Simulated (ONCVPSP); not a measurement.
## iridium (Ir): ONCV pseudisation with PBE, scalar-relativistic reference atom.

iridium (Ir), optimised norm-conserving Vanderbilt (ONCV), made with ONCVPSP 4.0.1 (PBE, scalar-relativistic). Core [Kr] 4d10 4f14, reference 5s2 5p6 5d7 6s2. Waves: 5s+6s: rc 1.90 bohr, ncon 5, nbas 9, qcut 6.2 1/bohr, 2 projectors; 5p: rc 1.85 bohr, ncon 3, nbas 7, qcut 7.8 1/bohr, 2 projectors, debl 3.8 Ha; 5d: rc 0.45 bohr, ncon 4, nbas 9, qcut 21.4 1/bohr, 2 projectors, debl 0.5 Ha. Local part: polynomial inside 0.30 bohr (lpopt 1, dvloc0 0 Ha). Core correction: none.

All-electron outer shells of the reference configuration (PBE, scalar-relativistic, ld1.x):

```json
{"shell": "5s", "level (eV)": "-97.99", "outermost node (bohr)": "0.50", "outermost maximum (bohr)": "0.89"}
{"shell": "4f", "level (eV)": "-62.19", "outermost node (bohr)": "–", "outermost maximum (bohr)": "0.39"}
{"shell": "5p", "level (eV)": "-54.70", "outermost node (bohr)": "0.54", "outermost maximum (bohr)": "1.01"}
{"shell": "5d", "level (eV)": "-7.15", "outermost node (bohr)": "0.59", "outermost maximum (bohr)": "1.29"}
{"shell": "6s", "level (eV)": "-6.33", "outermost node (bohr)": "1.17", "outermost maximum (bohr)": "2.38"}
```

(1) Does this generation succeed?

Results:

(1) No. ONCVPSP 4.0.1 stopped with "oncvpsp: lschvkbb ERROR 3 2 100": the bound-state solver with the separable projectors failed. The 5d radius of 0.45 bohr lies inside the outermost node of the all-electron wave at 0.59 bohr.

The ONCVPSP run behind this lasted 4.3 s of wall time on one thread (processor not recorded).
